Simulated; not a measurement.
Species: Pu IV. Configuration: [Rn] 5f5. Calculated with a radial shooting solver on a logarithmic mesh with Libxc functionals: scalar-relativistic Kohn-Sham, LDA (Slater exchange, Perdew-Wang correlation), spin-unpolarised, spherical densities, finite nucleus; Fermi nuclear charge, rms radius 5.8948 fm.

Normalised radial functions P(r) = r R(r), r in bohr:

r	5s	6s
0.0006165	0.1177	0.0532
0.0007177	0.1301	0.0587
0.0008288	0.1427	0.0644
0.0009572	0.1562	0.0705
0.001114	0.1713	0.0774
0.001287	0.1864	0.0842
0.001486	0.2021	0.0912
0.001716	0.2181	0.0985
0.001998	0.2352	0.1062
0.002308	0.2511	0.1134
0.002665	0.2662	0.1202
0.003103	0.2805	0.1267
0.003583	0.2917	0.1317
0.004138	0.2996	0.1352
0.004817	0.3029	0.1367
0.005564	0.2998	0.1353
0.006425	0.2890	0.1304
0.007421	0.2690	0.1213
0.008639	0.2358	0.1063
0.009977	0.1915	0.0863
0.01152	0.1336	0.0601
0.01341	0.0577	0.0258
0.01549	-0.0270	-0.0125
0.01789	-0.1211	-0.0550
0.02083	-0.2246	-0.1017
0.02405	-0.3179	-0.1437
0.02778	-0.3953	-0.1786
0.03208	-0.4435	-0.2001
0.03735	-0.4469	-0.2013
0.04313	-0.3922	-0.1760
0.04981	-0.2741	-0.1221
0.05799	-0.0845	-0.0360
0.06697	0.1377	0.0647
0.07734	0.3660	0.1675
0.09004	0.5590	0.2532
0.104	0.6385	0.2864
0.1201	0.5714	0.2520
0.1387	0.3422	0.1437
0.1615	-0.0407	-0.0330
0.1865	-0.4493	-0.2166
0.2153	-0.7786	-0.3564
0.2507	-0.9056	-0.3930
0.2895	-0.7389	-0.2888
0.3344	-0.3039	-0.0630
0.3893	0.3318	0.2364
0.4496	0.9313	0.4762
0.5192	1.3641	0.5757
0.5996	1.5321	0.4793
0.698	1.4206	0.1771
0.8061	1.1280	-0.2197
0.931	0.7743	-0.6121
1.084	0.4447	-0.9109
1.252	0.2252	-1.0266
1.446	0.0971	-0.9802
1.683	0.0330	-0.8055
1.944	0.0097	-0.5881
2.245	0.0023	-0.3791
2.592	0.0004	-0.2143
3.018	0.0001	-0.1005
3.485	0.0000	-0.0416
4.025	0.0000	-0.0144
4.686	0.0000	-0.0037
5.411	0.0000	-0.0008

5s: eigenvalue -364.75 eV, 4 radial nodes at r = 0.0148, 0.0614, 0.159, 0.361 bohr, <r> = 0.639 bohr, 90 % of the charge inside 0.901 bohr. 6s: eigenvalue -75.575 eV, 5 radial nodes at r = 0.0148, 0.0612, 0.157, 0.346, 0.746 bohr, <r> = 1.40 bohr, 90 % of the charge inside 1.98 bohr.

Time and hardware: the calculation behind this took 0.22 s (wall time) on one thread of Arm Neoverse N1. The host was shared with other jobs.
